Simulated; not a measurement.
Input:

Input:
```yaml
crystal:
  periodic: [false, false, false]
  atoms:
    - {symbol: Sb, position_ang: [-0.00000000, -0.00000000, -1.02416695]}
    - {symbol: Br, position_ang: [0.00000000, 0.00000000, 1.49235756]}
basis:
  gaussian:
    orbitals: def2-SVPD
magnetization: {spin_polarized: true, initial_magnetization: 2}
correlation: {method: ccsd_t, electrons: outside_noble_gas}
output: {forces: true}
```

### Question
What final total energy does it print?

### Answer
-2811.62066 Eh (CCSD(T)/def2-SVPD). The basis has 73 functions.
